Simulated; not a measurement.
Reactions of CH$_{10}$GeN$_{2}$Si (`N[SiH2][CH2][GeH2][NH2]`).

Isolated molecules relaxed with PBE0-D4/def2-TZVP; ΔE leaves out vibrations. CCSD(T)/CBS is the MP2 limit (def2-TZVPP, def2-QZVPP) plus CCSD(T) − MP2 in def2-TZVPP, frozen cores. This one scheme is used for every species. DFT in def2-TZVPP. B3LYP here is the variant with VWN-RPA as its local correlation; programs differ in this. For Ge outer-core shells are correlated without core-valence functions, which leaves a few kJ/mol of doubt a bond. Scalar relativity is left out up to krypton. One conformer a species, not always the lowest. Close contacts that the SMILES don't draw, and that count in the energies: O···B 1.81 Å in `BC(O)(F)Cl`; Cl···B 2.10 Å in `BC(F)(Cl)[SiH2]N`.

| reaction | r2SCAN-D4 (eV) | B3LYP-D4 (eV) | ωB97X-V (eV) | CCSD(T)/CBS(def2) (eV) |
| --- | --- | --- | --- | --- |
| `N[SiH2][CH2][GeH2][NH2]` + H₂ → `N[SiH2][CH2][GeH3]` + NH₃ | -0.09 | -0.10 | -0.11 | -0.10 |
| `N[SiH2][CH2][GeH2][NH2]` + `BC(O)(F)Cl` → `BC(F)(Cl)[SiH2]N` + `[NH2][GeH2][CH2]O` | 0.46 | 0.40 | 0.52 | 0.48 |
| `N[SiH2][CH2][GeH2][NH2]` + `[NH2][GeH2][NH2]` → `[NH2][GeH2][NH][GeH2][NH2]` + `C[SiH2]N` | -0.23 | -0.25 | -0.26 | -0.24 |
| `N[SiH2][CH2][GeH2][NH2]` + `BN(C)[SiH3]` → `BN(C)[SiH2]N` + `[NH2][GeH2][CH2][SiH3]` | -0.04 | -0.02 | -0.03 | -0.02 |
| `N[SiH2][CH2][GeH2][NH2]` + H₂O → `[NH2][GeH2][CH2]O` + `N[SiH3]` | 1.21 | 1.18 | 1.17 | 1.31 |
| `N[SiH2][CH2][GeH2][NH2]` + H₂ → `[NH2][GeH2][CH2][SiH3]` + NH₃ | 0.40 | 0.38 | 0.35 | 0.37 |
| `N[SiH2][CH2][GeH2][NH2]` + `[SH][GeH2][Cl]` → `N[SiH2][GeH2][SH]` + `[NH2][GeH2][CH2]Cl` | 1.57 | 1.53 | 1.56 | 1.55 |

Largest T1 diagnostic: 0.013, for `BC(O)(F)Cl`.

Wall times of runs on species here (2 to 15 atoms): PBE0-D4/def2-TZVPP single point (18 runs), 0.05 to 5.5 s each on 2 to 4 threads, plus one NVIDIA H100 GPU for 3 of the runs; PBE0-D4/def2-TZVP vibrational analysis (10 runs), 0.15 s to 3.8 min each on 2 to 4 threads. They ran on various AMD EPYC, Arm Neoverse and Intel Xeon processors (where recorded). Some hosts and some GPUs were shared with other jobs. The program was a development build.
